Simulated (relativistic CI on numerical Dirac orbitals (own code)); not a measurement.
## Ds⁺: what numerical and physical settings do to a radial Dirac CI calculation

Reference input:

```
atom Ds  Z=110  charge=1  electrons=109
nucleus A=282  rms_radius_fm=6.0522
hamiltonian dirac-coulomb  breit=on  qed=on  c_scale=1
orbitals kli  potential=per-configuration
slater_scale 1
correlation none
mixing on
grid step=0.0125 r_max=161.8
scf mixing=0.4 start=green max_iterations=150 tolerance=2e-08 node_fill=0.05
configurations
  [Rn] 5f14 6d7 7s2
end
```

Computed lowest total energy -44908.73292 Ha, first excitation 10099.0 cm⁻¹, 12 SCF steps. Runs with settings changed; * marks those that are bad on purpose (the QED terms keep the true α when c is scaled):

```
                                                           Changed    Outcome  Lowest level    ΔE (Ha)  First excitation (cm⁻¹)  SCF steps  Message
     Slater scale 0.5, start potential thomas-fermi, QED terms off  converged    6d7 4F_9/2      -53.2                   4928.1         12         
   speed of light × 1.25, Breit term off, nuclear radius 7.8679 fm  converged    6d7 4F_9/2       2600                  10318.8         13         
                    start potential thomas-fermi, Slater scale 0.5  converged    6d7 4F_9/2     0.0268                   4927.8         12         
QED terms off, Slater scale 0.6, node fill of the KLI weights 0.01  converged    6d7 4F_9/2      -53.2                   5964.3         12         
                                  node fill of the KLI weights 5 *  converged    6d7 4F_9/2       1.17                   9083.1         13         
                                                  SCF mixing 1.8 *  converged    6d7 4F_9/2  -2.89e-08                  10099.0         28
```

With so few configurations and no correlation, terms lie too far apart (by 10 to 50 % near neutrality), their order can be wrong, and levels of other configurations are missing.
